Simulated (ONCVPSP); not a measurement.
**Building the ONCV potential for Si (PBE, scalar-relativistic).**

ONCVPSP 4.0.1 was run on this input:

```
# ATOM AND REFERENCE CONFIGURATION
# atsym  z   nc   nv     iexc    psfile
  Si 14.00    3    2        4      upf
#
#   n    l    f
    1    0    2.00
    2    0    2.00
    2    1    6.00
    3    0    2.00
    3    1    2.00
#
# PSEUDOPOTENTIAL AND OPTIMIZATION
# lmax
    2
#
#   l,   rc,      ep,       ncon, nbas, qcut
    0    1.85    0.00    4    8    3.70
    1    2.25    0.00    3    7    3.30
    2    1.80    0.37    4    7    6.10
#
# LOCAL POTENTIAL
# lloc, lpopt,  rc(5),   dvloc0
    4    5    1.70    6.00
#
# VANDERBILT-KLEINMAN-BYLANDER PROJECTORs
# l, nproj, debl
    0    1    3.90
    1    2    2.70
    2    2    2.10
#
# MODEL CORE CHARGE
# icmod, fcfact, rcfact
    3    2.50    1.60
#
# LOG DERIVATIVE ANALYSIS
# epsh1, epsh2, depsh
   -2.00    5.00    0.02
#
# OUTPUT GRID
# rlmax, drl
    6.00    0.01
#
# TEST CONFIGURATIONS
# ncnf
    4
# nvcnf
#   n    l    f
    2
    3    0    2.00
    3    1    1.00
#
    2
    3    0    2.00
    3    1    0.00
#
    2
    3    0    1.00
    3    1    0.00
#
    2
    3    0    1.00
    3    1    2.00
#
```

Command:

```bash
oncvpsp.x < Si.dat > Si.out
```

The program printed (shortened: citation, most of the input echo, consistency checks and plot data are left out):

```
ONCVPSP  (Optimized Norm-Conservinng Vanderbilt PSeudopotential)
scalar-relativistic version 4.0.1

#   n    l    f        energy (Ha)
    1    0    2.00    -6.5631993E+01
    2    0    2.00    -5.1265474E+00
    2    1    6.00    -3.5117357E+00
    3    0    2.00    -3.9736459E-01
    3    1    2.00    -1.4998149E-01

Reference configufation results
  iterations    26
  all-electron total energy (Ha)   -2.89836820D+02

Begin loop to  construct optimized pseudo wave functions
and semi-local pseudopoentials for all angular momenta

Calculating optimized projector #   1

 for l=   0

    Fraction of norm inside rc  0.399150
    Optimizing pswf for qcut=   3.70 a_B^-1,  ecut=   6.86 Ha
    Residual kinetic energy error=  1.17D-03 Ha

    Energy error per electron        Cutoff
         Ha          eV             Ha
         0.01000     0.27211        4.51
         0.00100     0.02721        7.30
         0.00010     0.00272       39.18
         0.00001     0.00027       50.85

   Wellstate for l =  1  n =  5
     eigenvalue =   2.5500
     asymptotic potential =   3.0500
     half-point radius =  3.6682

Calculating optimized projector #   1

 for l=   1

    Fraction of norm inside rc  0.380151
    Optimizing pswf for qcut=   3.30 a_B^-1,  ecut=   5.45 Ha
    Residual kinetic energy error=  1.78D-05 Ha

    Energy error per electron        Cutoff
         Ha          eV             Ha
         0.01000     0.27211        2.07
         0.00100     0.02721        3.14
         0.00010     0.00272        4.04
         0.00001     0.00027       12.00

Calculating optimized projector #   2

 for l=   1

    Fraction of norm inside rc  0.207881
    Optimizing pswf for qcut=   3.30 a_B^-1,  ecut=   5.45 Ha
    Residual kinetic energy error=  5.72D-03 Ha

    Energy error per electron        Cutoff
         Ha          eV             Ha
         0.01000     0.27211        5.52
         0.00100     0.02721        9.16
         0.00010     0.00272       35.82
         0.00001     0.00027       51.73

   Wellstate for l =  2  n =  3
     eigenvalue =   0.3700
     asymptotic potential =   0.8700
     half-point radius =  3.4448

   Wellstate for l =  2  n =  5
     eigenvalue =   2.4700
     asymptotic potential =   2.9700
     half-point radius =  3.8651

Calculating optimized projector #   1

 for l=   2

    Fraction of norm inside rc  0.253977
    Optimizing pswf for qcut=   6.11 a_B^-1,  ecut=  18.65 Ha
    Residual kinetic energy error=  9.51D-05 Ha

    Energy error per electron        Cutoff
         Ha          eV             Ha
         0.01000     0.27211        9.20
         0.00100     0.02721       14.24
         0.00010     0.00272       18.99
         0.00001     0.00027       47.17

Calculating optimized projector #   2

 for l=   2

    Fraction of norm inside rc  0.164586
    Optimizing pswf for qcut=   6.11 a_B^-1,  ecut=  18.65 Ha
    Residual kinetic energy error=  2.22D-03 Ha

    Energy error per electron        Cutoff
         Ha          eV             Ha
         0.01000     0.27211       15.27
         0.00100     0.02721       20.60
         0.00010     0.00272       54.45
         0.00001     0.00027       67.74

Construct Vanderbilt / Kleinmman-Bylander projectors

B matrix Hermiticity error, ll=   1
   1   2   -7.5143E-05

  Orthonormal projector coefficients -2.6362E+00  1.9756E+00

B matrix Hermiticity error, ll=   2
   1   2   -5.7296E-05

  Orthonormal projector coefficients -7.3014E+00 -2.2290E+00

Model core correction analysis
  based on d2Exc/dn_idn_j

d2excae - all-electron derivatives

   -3.640456D-02   -2.812840D-02
   -2.812867D-02   -2.725833D-02

d2excps - pseudofunction derivatives with no core correction

   -3.914661D-02   -2.941268D-02
   -2.941537D-02   -2.776461D-02

rms 2nd derivative error    1.664344E-03

rmatch, rhocmatch    1.1982    0.6675

Teter function model core charge with specified parameters

d2excps - pseudofunction derivatives with core correction

   -3.431327D-02   -2.703635D-02
   -2.703720D-02   -2.664851D-02

rms 2nd derivative error    1.335033E-03

Pseudoatom total energy   -3.783230

Diagnostic tests using Vanderbilt-Kleinman-Bylander pseudopotentials
  1 or more projectors used as specified by nproj input data

   l    rcore       rmatch      e in        delta e   norm test  slope test

   0   1.8542871   1.9105873  -0.3973646  -0.0000019   0.9999998   1.0000237

   1   2.2589694   2.3275566  -0.1499815   0.0000084   1.0000297   1.0003501
   1   2.2589694   2.3275566   2.5500185   0.0001350   1.0000411   1.0000411

   2   1.8104438   1.8654128   0.3700000   0.0000065   1.0000344   1.0000344
   2   1.8104438   1.8654128   2.4700000   0.0000016   1.0001191   1.0001191

 Testing for bound ghosts
   n   l    E NL Schr. Eq   E Basis Diag.   E Cutoff

   1   0       -0.397367       -0.393443     54.31

   2   1       -0.149973       -0.144466     43.30

 Testing for highly-localized positive-energy ghosts
       l    <radius>/rc     E Basis Diag.   E Cutoff

Test configuration 0

   n   l     f        eae           eps        diff
   1   0  2.0000  -65.63199305
   2   0  2.0000   -5.12654738
   2   1  6.0000   -3.51173570
   3   0  2.0000   -0.39736459   -0.39736651   -1.93D-06
   3   1  2.0000   -0.14998149   -0.14997306    8.43D-06

    Total energies and differences
      AE_ref= -2.89836820D+02  AE_tst= -2.89836820D+02  dif=  0.00D+00
      PS_ref= -3.78323005D+00  PS_tst= -3.78323005D+00  dif=  6.22D-15
      PSP excitation error= -6.22D-15

Test configuration 1

   n   l     f        eae           eps        diff
   1   0  2.0000  -65.98789348
   2   0  2.0000   -5.47570426
   2   1  6.0000   -3.86146401
   3   0  2.0000   -0.69950321   -0.69958842   -8.52D-05
   3   1  1.0000   -0.42834919   -0.42835656   -7.37D-06

    Total energies and differences
      AE_ref= -2.89836820D+02  AE_tst= -2.89552380D+02  dif=  2.84D-01
      PS_ref= -3.78323005D+00  PS_tst= -3.49879777D+00  dif=  2.84D-01
      PSP excitation error=  8.01D-06

Test configuration 2

   n   l     f        eae           eps        diff
   1   0  2.0000  -66.43699071
   2   0  2.0000   -5.90942986
   2   1  6.0000   -4.29635628
   3   0  2.0000   -1.04868596   -1.04979803   -1.11D-03

    Total energies and differences
      AE_ref= -2.89836820D+02  AE_tst= -2.88964655D+02  dif=  8.72D-01
      PS_ref= -3.78323005D+00  PS_tst= -2.91072476D+00  dif=  8.73D-01
      PSP excitation error= -3.40D-04

Test configuration 3

   n   l     f        eae           eps        diff
   1   0  2.0000  -67.01663042
   2   0  2.0000   -6.46352154
   2   1  6.0000   -4.85157200
   3   0  1.0000   -1.45115744   -1.45518874   -4.03D-03

    Total energies and differences
      AE_ref= -2.89836820D+02  AE_tst= -2.87716225D+02  dif=  2.12D+00
      PS_ref= -3.78323005D+00  PS_tst= -1.65967111D+00  dif=  2.12D+00
      PSP excitation error= -2.96D-03

Test configuration 4

   n   l     f        eae           eps        diff
   1   0  2.0000  -66.04811752
   2   0  2.0000   -5.53439407
   2   1  6.0000   -3.91967389
   3   0  1.0000   -0.72644023   -0.72690624   -4.66D-04
   3   1  2.0000   -0.45152759   -0.45167992   -1.52D-04

    Total energies and differences
      AE_ref= -2.89836820D+02  AE_tst= -2.89279311D+02  dif=  5.58D-01
      PS_ref= -3.78323005D+00  PS_tst= -3.22552600D+00  dif=  5.58D-01
      PSP excitation error= -1.95D-04
```

The run took about 3.3 s on one core of a shared server CPU.
